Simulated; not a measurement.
The numbers below are computed, except where a source is named.
Kinetic energies: the exact non-interacting value of the Kohn-Sham orbitals and orbital-free approximations, in hartree. Species: Tc2+ [Kr] 4d5; Sn4+ [Kr] 4d10; Be3+ 1s1; O6+ [He]; Zn2+ [Ar] 3d10. Level of theory: non-relativistic Kohn-Sham, exchange-only LDA, spin-polarised, spherical densities, point nucleus (a radial shooting solver on a logarithmic mesh with Libxc functionals). Every spin shell is full or empty, so the densities are truly spherical. Functionals are evaluated on that one density, not self-consistently.

\begin{tabular}{lrrrrr}
functional & Tc2+ & Sn4+ & Be3+ & O6+ & Zn2+ \\ \hline
exact & 4197.63 & 6011.99 & 7.82365 & 58.4380 & 1772.95 \\
Thomas-Fermi & 3965.3 & 5693.7 & 7.1653 & 53.315 & 1660.0 \\
TF + vW & 5798.5 & 8191.8 & 14.989 & 111.75 & 2534.5 \\
TF + vW/9 & 4169.0 & 5971.3 & 8.0346 & 59.808 & 1757.2 \\
TF + vW/5 & 4331.9 & 6193.4 & 8.7300 & 65.002 & 1834.9 \\
APBEK & 4203.2 & 6019.2 & 7.9836 & 59.450 & 1772.3 \\
Perdew 92 & 4169.4 & 5971.8 & 8.0363 & 59.821 & 1757.4 \\
Pearson & 4157.1 & 5956.6 & 7.6379 & 56.874 & 1749.6 \\
LKT & 5051.2 & 7165.6 & 12.715 & 94.687 & 2186.3 \\
PG1 & 4870.0 & 6918.6 & 12.141 & 90.371 & 2100.3 \\
DePristo-Kress & 4194.7 & 6006.2 & 8.0473 & 59.880 & 1769.1 \\
Ernzerhof & 4181.8 & 5988.2 & 8.3403 & 62.039 & 1764.1 \\
\end{tabular}

Run times: 5 timed runs behind this took 0.08 to 0.27 s of wall time each (median 0.22 s), on one thread of Arm Neoverse N1. The hosts were shared with other jobs.
